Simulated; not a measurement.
Trend from O2+ to Po2+: ionisation energy by Delta-SCF between NIST ground configurations, and size. Calculated with a radial shooting solver on a logarithmic mesh with Libxc functionals: scalar-relativistic Kohn-Sham, BLYP, spin-polarised, spherical densities, finite nucleus; open shells are filled with parallel spins first (spin-orbit coupling, left out, can overturn this in heavy ions); Fermi nuclear charge, rms radius of each element as measured or else 0.836 A^(1/3) + 0.57 fm.

species      configuration  IE (eV)  NIST (eV)       kind  -e(HOMO) (eV)  outermost  <r> outermost (bohr)
O2+           [He] 2s2 2p2   55.518     54.936  semi-emp.    45.026 (2p)         2s                  1.05
S2+           [Ne] 3s2 3p2   34.728      34.86  semi-emp.    28.741 (3p)         3p                  1.75
Se2+     [Ar] 3d10 4s2 4p2   31.473      31.70       exp.    26.120 (4p)         4p                  1.98
Te2+     [Kr] 4d10 5s2 5p2   27.369      27.84       exp.    22.813 (5p)         5p                  2.33
Po2+              [Hg] 6p2   25.957         27  semi-emp.    21.643 (6p)         6p                  2.47

Reference values: NIST Atomic Spectra Database (exp. = measured, semi-emp. = semi-empirical, theory = theoretical value adopted there). Open shells are spherical and high-spin; term and fine-structure splittings are not resolved. Spin-orbit splitting is averaged out at the scalar-relativistic level.

Run times: 10 timed runs behind this took 0.12 to 0.36 s of wall time each (median 0.22 s), on one thread (processor not recorded).
